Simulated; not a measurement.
The ytterbium ion Yb4+, 66 electrons, occupied as [Xe] 4f12. Method: scalar-relativistic Kohn-Sham, LDA (Slater exchange, Perdew-Wang correlation), spin-polarised, spherical densities, point nucleus; open shells are filled with parallel spins first (spin-orbit coupling, left out, can overturn this in heavy ions); computed with a radial shooting solver on a logarithmic mesh with Libxc functionals.

Local quantities along the radius. ELF = 1/(1 + alpha^2) is the electron localisation function; alpha = (tau - tau_W)/tau_unif compares the Pauli kinetic energy density with that of the uniform gas (summed over spins). tau is taken from the large components.

```
   r/bohr * ELF (the largest magnitude, 0.999, reaches the edge; | marks zero)
  0.00165 |                                                      *
 0.002165 |                                                      *
 0.002865 |                                                      *
 0.003761 |                                                      *
 0.004976 |                                                      *
 0.006531 |                                                      *
 0.008642 |                                                     *
  0.01134 |                                                    *
  0.01501 |                                              *
   0.0197 |                               *
  0.02607 |                  *
  0.03449 |                    *
  0.04527 |                                 *
   0.0599 |                                        *
  0.07862 |                                *
    0.104 |                  *
   0.1365 |                          *
   0.1807 |                                       *
   0.2371 |                              *
   0.3138 |             *
   0.4118 |                                *
   0.5449 |                                     *
   0.7153 |                        *
   0.9464 |                   *
    1.252 |                               *
    1.644 |                                *
    2.175 |              *
    2.854 | *
    3.777 *
```

On this mesh the ELF has minima near r = 0.030, 0.10, 0.31, 0.83 bohr, which separate the shells, and maxima near 0.060 (0.74), 0.18 (0.73), 0.48 (0.71), 1.4 (0.62).

Time and hardware: the calculation behind this needed 0.25 s of wall time on one thread of Arm Neoverse V2. The host was shared with other jobs, which can slow a run.
